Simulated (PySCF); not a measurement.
# Spinor energies of Th⁸⁹⁺ (thorium, charge +89)

Start: 1s1; 1s1/2 filled at m_j = +1/2. Calculated with PySCF 2.14 in an uncontracted even-tempered set (14 s from 370 bohr⁻², ratio 2.4; 12 p from 480 bohr⁻², ratio 2.4; 3 d from 1500 bohr⁻², ratio 2.6; 3 f from 2200 bohr⁻², ratio 2.6): generalised Hartree-Fock with the X2C-1e Hamiltonian and a Gaussian nucleus; one run each with spin-orbit coupling (SO) switched off, then screened by Boettger's factors.

```json
{"spinor shell": "1s1/2", "electrons": "1", "ε, spin-free (eV)": "-125499.7", "ε, screened SO (eV)": "-125499.7", "weight of nominal j (screened SO)": "1.000", "rms radius, screened SO (bohr)": "0.0156"}
```

| quantity | spin-free | screened SO |
| --- | --- | --- |
| E (hartree) | -4612.02888 | -4612.02888 |
| M_J | 1/2 | 1/2 |
| ⟨J²⟩ | 0.750 | 0.750 |
| ⟨L²⟩ | 0.000 | 0.000 |
| ⟨S²⟩ | 0.750 | 0.750 |

Breit and QED terms are absent; they matter most for the inner s and p1/2 levels.

Densities and radii are taken from the X2C orbitals without a picture-change correction, which distorts them close to the nucleus.

Without spin-orbit coupling the j labels of p, d and f shells carry no meaning; the spin-free column gives the mean over the occupied spinors of each nl shell.
